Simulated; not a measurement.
Reactions of CH₉SbSi₂, SMILES `C[SiH]([SiH3])[SbH2]`.

Gas-phase electronic energies from the program, PBE0-D4/def2-TZVP geometries. CCSD(T)/CBS adds triple-zeta CCSD(T) − MP2 to the extrapolated MP2 energy (def2 sets, frozen cores). This one scheme is used for every species, atoms too. No spin–orbit coupling; open shells (•) take unrestricted orbitals. Spin–orbit coupling would lower the free atoms: a little for C, Si. def2 core potentials past Kr. For I, In, Sb, Te outer-core shells are correlated without core-valence functions, so the limit isn't a true one: a few kJ/mol of doubt a bond, and 10 to 20 or more in all where bonds break to atoms. One conformer a species, not always the lowest.

Q: Order these by ΔE at CCSD(T)/CBS, lowest first. (Best estimate.)
A. `C[SiH]([SiH3])[SbH2]` + `[AlH2][CH2][InH2]` → `C[SiH]([AlH2])[SbH2]` + `[SiH3][CH2][InH2]`
B. `C[SiH]([SiH3])[SbH2]` + `[SiH3]C(Cl)[TeH]` → `[SiH3]C([SiH3])[TeH]` + `C[SiH](Cl)[SbH2]`
C. `C[SiH]([SiH3])[SbH2]` + `O[SiH](F)S` → `C[SiH](O)[SbH2]` + `F[SiH]([SiH3])S`
D. `C[SiH]([SiH3])[SbH2]` + `[AlH3]` → `C[SiH]([AlH2])[SbH2]` + SiH₄
E. `C[SiH]([SiH3])[SbH2]` → C• + 9 H• + Sb• + 2 Si•
F. `C[SiH]([SiH3])[SbH2]` + `CCCI` → `C[SiH]([SiH3])I` + `CC[CH2][SbH2]`
G. `C[SiH]([SiH3])[SbH2]` → `[SiH3][SbH2]` + `C[SiH]`

A: B (-180.0 kJ/mol), F (-63.6 kJ/mol), D (-19.7 kJ/mol), A (-1.6 kJ/mol), C (+39.6 kJ/mol), G (+244.3 kJ/mol), E (+3913.3 kJ/mol).

Largest T1 diagnostic: 0.014, for `C[SiH]([AlH2])[SbH2]`.

Wall times of runs on species here (4 to 13 atoms): PBE0-D4/def2-TZVP relaxation (17 runs), 1.1 s to 2.9 min each; PBE0-D4/def2-TZVP vibrational analysis (11 runs), 6 s to 5.2 min each. They ran on 2 to 4 threads of various AMD EPYC, Arm Neoverse and Intel Xeon processors (where recorded). Some hosts were shared, so the times are rough. The program was a development build.
